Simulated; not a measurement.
Ni, 28 electrons, occupied as [Ne] 3s2 3p5.5 3d8 4s2 4p0.5 (fractional occupations, a model configuration). All-electron calculation, scalar-relativistic Kohn-Sham, r2SCAN, spin-unpolarised, spherical densities, finite nucleus; meta-GGA in the generalised Kohn-Sham scheme; Fermi nuclear charge, rms radius 3.7757 fm. Program: a radial shooting solver on a logarithmic mesh with Libxc functionals.

Unscreened Slater integrals over Kohn-Sham orbitals (cm^-1).

F0(4p,4p): 53128
F2(4p,4p): 26593
F0(4p,4s): 61141
G1(4p,4s): 37259
F0(4p,3d): 71013
F2(4p,3d): 12315
G1(4p,3d): 5122.1
G3(4p,3d): 4035.9
F0(4p,3p): 71821
F2(4p,3p): 9400.1
G0(4p,3p): 2026.9
G2(4p,3p): 2278.7
F0(4s,4s): 74147
F0(4s,3d): 95070
G2(4s,3d): 10222
F0(4s,3p): 96889
G1(4s,3p): 4924.1
F0(3d,3d): 214550
F2(3d,3d): 98074
F4(3d,3d): 60811
F0(3d,3p): 233020
F2(3d,3p): 109340
G1(3d,3p): 135140
G3(3d,3p): 81859
F0(3p,3p): 256470
F2(3p,3p): 128330

Derived for the open shells (J is the average intra-shell exchange parameter used in DFT+U). 3p: J = F2/5 = 25670 cm^-1. 3d: Racah B = F2/49 - 5 F4/441 = 1312 cm^-1, C = 35 F4/441 = 4826 cm^-1, C/B = 3.68, F4/F2 = 0.620, J = (F2 + F4)/14 = 11350 cm^-1. 4p: J = F2/5 = 5319 cm^-1.

Timing: the calculation behind this took 0.13 s (wall time) on one thread (processor not recorded).
